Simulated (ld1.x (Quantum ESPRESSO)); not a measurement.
**PBE PAW dataset for Se (Z = 34), fully relativistic all-electron reference.**

ld1.x (Quantum ESPRESSO) 7.5 input, shortened:

```
&input
   title='Se', zed=34., rel=2, dft='PBE', iswitch=3,
   config='[Ar] 3d10 4s2 4p4 4f-2', rel_dist='average'
 /
 &inputp
   pseudotype=3, lpaw=.true., tm=.true., lloc=-1, rcloc=1.32,
   nlcc=.true., new_core_ps=.true., rcore=0.80,
   which_augfun='PSQ', rmatch_augfun_nc=.true.
 /
8
4S  1  0   2.00   0.00  1.20  1.65  0.0
4S  1  0   0.00  -0.60  1.20  1.65  0.0
4P  2  1   4.00   0.00  1.75  2.05  0.0
4P  2  1   0.00   0.05  1.75  2.05  0.0
3D  3  2  10.00   0.00  0.80  0.95  0.0
3D  3  2   0.00   1.35  0.80  0.95  0.0
4F  4  3  -2.00   0.20  1.25  1.70  0.0
4F  4  3  -2.00   0.75  1.25  1.70  0.0
 &test
   configts(1)='3d10 4s2 4p4'
 /
```

Open shells are filled in proportion to 2j + 1 (rel_dist='average').

All-electron outer shells of the reference configuration (PBE, scalar-relativistic, ld1.x):

| shell | level (eV) | outermost node (bohr) | outermost maximum (bohr) |
| --- | --- | --- | --- |
| 3s | -213.51 | 0.24 | 0.50 |
| 3p | -152.98 | 0.21 | 0.50 |
| 3d | -53.12 | – | 0.45 |
| 4s | -17.29 | 0.70 | 1.51 |
| 4p | -6.51 | 0.74 | 1.82 |

Calculated quality:

| Item | Value |
| --- | --- |
| Largest excitation error | -120 meV (all-electron minus pseudo) for 3d9 4s2 4p4, out of 7 test configurations |
| Density cutoff estimated by the generator | 715 Ry |

The ghost test of this file was not conclusive.

Generation and tests took about 3.2 s on one core of a shared server CPU.
